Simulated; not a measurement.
All-electron atom: Ts in [Rn] 5f14 6d10 7s1.5 7p5 7d0.5 (fractional occupations, a model configuration). All-electron calculation, Dirac Kohn-Sham, PBE, spin-unpolarised, spherical densities, finite nucleus; open shells are shared between the two j in proportion to 2j + 1; Fermi nuclear charge, rms radius 6.13 fm (estimated from 0.836 A^(1/3) + 0.57 fm). Program: a radial shooting solver on a logarithmic mesh with Libxc functionals.

Radial electron density D(r) = 4 pi r^2 rho(r):

```
   r/bohr * D(r) (the largest magnitude, 246, reaches the edge; | marks zero)
 0.002663 |                                           *
 0.003176 |                                              *
 0.003817 |                                                 *
 0.004588 |                                                  *
 0.005515 |                                                 *
 0.006577 |                                                *
 0.007905 |                                             *
 0.009502 |                                          *
  0.01142 |                                        *
  0.01362 |                                        *
  0.01637 |                                           *
  0.01968 |                                               *
  0.02365 |                                                   *
  0.02843 |                                                     *
   0.0339 |                                                   *
  0.04075 |                                              *
  0.04899 |                                            *
  0.05888 |                                              *
  0.07021 |                                                   *
   0.0844 |                                                      *
   0.1014 |                                                 *
   0.1219 |                                         *
   0.1454 |                                      *
   0.1748 |                                         *
   0.2101 |                                          *
   0.2525 |                                  *
   0.3011 |                       *
    0.362 |                  *
   0.4351 |                  *
    0.523 |                 *
   0.6236 |             *
   0.7496 |         *
    0.901 |      *
    1.083 |    *
    1.302 |   *
    1.552 | *
    1.866 | *
    2.243 |*
    2.696 |*
    3.215 *
    3.864 *
    4.645 *
    5.583 *
    6.658 *
    8.003 *
    9.619 *
    11.56 *
    13.79 *
    16.57 *
    19.92 *
    23.95 *
    28.55 *
    34.32 *
```

D(r) has 6 maxima, at r = 0.00485, 0.0282, 0.0831, 0.195, 0.449, 10.4 bohr, and minima at 0.0126, 0.0498, 0.143, 0.383, 9.02 bohr, inside which lie 2.34, 10.40, 30.26, 63.86, 116.68 electrons.

The calculation behind this took 0.34 s of wall time on one thread (processor not recorded).
